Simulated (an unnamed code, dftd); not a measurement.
Species: C₃H₆O, charge 0, singlet. C3H6O (SMILES CCC=O).
B3LYP-D3(BJ)/def2-TZVP minimum from the unnamed code:
```
C
H 1 1.0974
H 1 1.0974 2 104.64
C 1 1.5046 2 106.76 3 -112.95
O 4 1.2036 1 124.95 2 -124.25
H 4 1.1116 5 120.34 1 -180.00
C 1 1.5207 2 111.77 3 121.15
H 7 1.0900 1 110.90 2 -178.90
H 7 1.0900 8 107.31 1 121.26
H 7 1.0903 8 108.46 9 116.98
```
Charge 0, spin multiplicity 1.

Quantity: enthalpy of formation at 298 K (by atomisation, with harmonic B3LYP-D3(BJ) thermal terms and the atoms' measured values of the G2/97 table; no spin-orbit terms), in kcal/mol. Radicals and triplets start from unrestricted determinants; spin-orbit coupling is neglected. Cores are frozen in correlated methods. Rows without X2C or -DK are non-relativistic. CBS(X,Y): correlation extrapolated as X^-3, Hartree-Fock from the larger set. A bracket is a step between two methods taken in the basis named. The functionals are non-relativistic, so their misses hold any scalar relativity. Double hybrids freeze cores in their MP2 part. 'core' is core correlation in cc-pwCVTZ, 'X2C' scalar relativity in cc-pVTZ-DK, both at CCSD(T). Where a partner has so few electrons that a lower coupled-cluster level is exact, that level stands in.

Measured: -44.4 kcal/mol, -185.6 kJ/mol (CRC Handbook, as tabulated in the package chemicals); atomic spin-orbit terms, which the calculations lack, would raise the computed values.

```tsv
level	program	enthalpy of formation at 298 K (kcal/mol)	error against that value
r2SCAN-D3(BJ)/def2-TZVPD	unnamed code + dftd3	-46.1	-1.7
PBE0-D3(BJ)/def2-TZVPD	unnamed code + dftd3	-49.1	-4.7
PBE0/def2-TZVPD	unnamed code	-46.0	-1.6
CAM-B3LYP-D3(BJ)/def2-TZVPD	unnamed code + dftd3	-47.9	-3.5
wB97M-V/def2-TZVPD	unnamed code	-45.4	-1.0
B2PLYP-D3(BJ)/def2-TZVPD	unnamed code + dftd3	-36.3	8.1
CCSD/cc-pVQZ	unnamed code	-19.2	25.2
CCSDT(Q)/cc-pVDZ	unnamed code	22.1	66.5
CCSD(T)/CBS(cc-pVTZ,cc-pVQZ) + [CCSDT(Q) - CCSD(T)]/cc-pVDZ + core + X2C	unnamed code	-46.5	-2.1
```
